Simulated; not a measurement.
Results of a calculation; reference values are marked as such.
Species: Rb III. Configuration: [Ar] 3d10 4s1.5 4p5 5p0.5 (fractional occupations, a model configuration). Code: a radial shooting solver on a logarithmic mesh with Libxc functionals. Model: Dirac Kohn-Sham, LDA (Slater exchange, Perdew-Wang correlation), spin-unpolarised, spherical densities, point nucleus; open shells are shared between the two j in proportion to 2j + 1.

Normalised radial functions P(r) = r R(r) (large component), r in bohr:

```
   r/bohr * 4s1/2 (the largest magnitude, 0.948, reaches the edge; | marks zero)
 0.005889                             |  *
 0.009071                             |   *
  0.01408                             |    *
  0.02187                             |    *
  0.03395                             |   *
   0.0523                             *
  0.08121                       *     |
   0.1261                    *        |
   0.1958                           * |
   0.3016                             |          *
   0.4683                             |           *
   0.7271                    *        |
    1.129  *                          |
    1.739        *                    |
      2.7                       *     |
    4.192                            *|
     6.51                             *
    10.03                             *
```

4s1/2: eigenvalue -54.155 eV, 3 radial nodes at r = 0.0515, 0.210, 0.617 bohr, <r> = 1.40 bohr, 90 % of the charge inside 2.06 bohr.

Run time: the calculation behind this took 0.12 s (wall time) on one thread (processor not recorded).
